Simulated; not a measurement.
C3H9BeN⁺, that is BeMe(NMe2) with one electron fewer, relaxed as a doublet with UKS PBE-D4/def2-SVP, starting from the PBE-D4/def2-SVP geometry of the neutral singlet. Force threshold 0.02 eV/Å.

Start:

```xyz
14

Be    0.7001    0.6536   -0.0751
C     1.9396    1.7835   -0.2188
H     1.6902    2.7703    0.2282
H     2.2077    1.9735   -1.2821
H     2.8762    1.4380    0.2733
N    -0.4125   -0.3733    0.0490
C    -1.4554   -0.5477   -0.9439
C    -0.5432   -1.2816    1.1723
H    -1.4593   -1.5800   -1.3731
H    -1.3261    0.1601   -1.7894
H    -2.4746   -0.3734   -0.5186
H     0.2695   -1.1236    1.9121
H    -1.5132   -1.1469    1.7116
H    -0.4989   -2.3526    0.8546
```

Question: Estimate the energy that the relaxation releases and the steps that it takes.

Answer: 19.9 kJ/mol, in 5 steps; 19 s on 2 threads of Arm Neoverse N1 on a shared host. No frequencies were taken in this run, so the end may be a saddle point.

Question: Does the start keep its bonding and symmetry?

Answer: By distances, no bond broke or formed. The bond that changes most is Be1–N6, from 1.52 to 1.64 Å (atoms count from 1). Point group Cs at the start, Cs at the end, both within 0.05 Å.

Question: Predict the relaxed structure.

Answer: 
```csv
atom,x (Å),y (Å),z (Å)
Be1,0.7472,0.6811,-0.0859
C2,1.9530,1.7865,-0.2234
H3,1.6833,2.7675,0.2303
H4,2.2165,1.9911,-1.2855
H5,2.8887,1.4524,0.2789
N6,-0.4562,-0.4185,0.0520
C7,-1.4666,-0.5424,-0.9635
C8,-0.5369,-1.2901,1.1928
H9,-1.4826,-1.5848,-1.3668
H10,-1.3104,0.1735,-1.7916
H11,-2.4809,-0.3875,-0.5199
H12,0.2854,-1.1099,1.9097
H13,-1.5199,-1.1605,1.7089
H14,-0.5207,-2.3584,0.8641
```
Bond lengths: 2 × C–N 1.44 Å; 1 × Be–C 1.64 Å; 1 × Be–N 1.64 Å; 9 × C–H 1.11 to 1.12 Å.
